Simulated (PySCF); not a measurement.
Al(Me)(OH)2(PH3) (CH8AlO2P), SMILES P.[CH3][Al]([OH])[OH] (of its parts, which are bonded in the computed structure), neutral, multiplicity 1. Atoms are numbered in the order given.

```xyz
13

Al     0.0664     0.3028     0.6641
C      2.0067     0.3396     0.8705
H      2.4548    -0.6674     0.9351
H      2.3131     0.8825     1.7824
H      2.4844     0.8584     0.0211
O     -0.9892    -0.5908     1.6962
H     -0.6943    -1.1386     2.4275
O     -0.6901     1.6466    -0.1271
H     -1.6121     1.8541     0.0536
P     -0.2180    -0.8746    -1.6458
H      0.1217    -2.1498    -2.1836
H      0.3090    -0.0834    -2.6984
H     -1.5749    -0.8565    -2.0595
```

Coordinates come from a r2SCAN-D4/def2-SVP optimisation. The structure was generated by enumeration; whether it is a known compound was not checked. One conformer was computed; it need not be the lowest.

Vertical ionisation energy (IE) and electron affinity (EA) in eV. Rows of orbital energies are one-electron estimates. Where ΔSCF, EOM or ADC give a negative EA the extra electron is unbound and the value depends on the basis.

```json
[
 {"level": "−ε(HOMO), −ε(LUMO), r2SCAN/def2-TZVP (PySCF)", "IE": "…", "EA": "…"},
 {"level": "−ε(HOMO), −ε(LUMO), PBE/def2-TZVP (PySCF)", "IE": "6.15", "EA": "0.89"}
]
```

Problem. Complete the blanks. (Estimate from the structure and the level; the computed values follow.)

Solution. 
- −ε(HOMO), −ε(LUMO), r2SCAN/def2-TZVP (PySCF), IE: 6.42
- −ε(HOMO), −ε(LUMO), r2SCAN/def2-TZVP (PySCF), EA: 0.63
